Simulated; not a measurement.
Compare A (`[F][Zn][CH2][SiH3]`) with its isomer B (`F[CH]([SiH3])[ZnH]`).

Program: an electronic-structure code. Geometries: PBE0-D4/def2-TZVP. ΔE: electronic, gas phase. CCSD(T)/CBS is the MP2 limit (def2-TZVPP, def2-QZVPP) plus CCSD(T) − MP2 in def2-TZVPP, frozen cores. DFT in def2-TZVPP. B3LYP here is the variant with VWN-RPA as its local correlation; programs differ in this. Scalar relativity is left out up to krypton. One conformer a species, not always the lowest.

Question: Which is lower in electronic energy at CCSD(T)/CBS, and by how much? (An estimate is asked.)

Answer: the program gave: A, by 228.8 kJ/mol.

Question: Give E(B) − E(A) in kJ/mol with B2PLYP, MP2/def2-TZVPP, B3LYP-D4, PBE0-D4, r2SCAN-D4, B3LYP, CCSD/def2-TZVPP. (Best estimate.)

Answer: the program gave: B2PLYP 220.1, MP2/def2-TZVPP 235.7, B3LYP-D4 207.9, PBE0-D4 210.7, r2SCAN-D4 215.2, B3LYP 209.9, CCSD/def2-TZVPP 221.6. None reverses the order clearly.

Largest T1 diagnostic: 0.015.

From PBE to PBE0 (25 % exact exchange), in def2-TZVPP and without D4, E(B) − E(A) moves by +6.3 kJ/mol.

Wall-clock times of runs on species here (9 atoms): PBE0-D4/def2-TZVPP single point (2 runs), 2.4 to 2.5 s each; PBE0-D4/def2-TZVP vibrational analysis, 2.2 min. They ran on 4 threads of Arm Neoverse V2 (where recorded). Some hosts were shared, and the program was a development build.
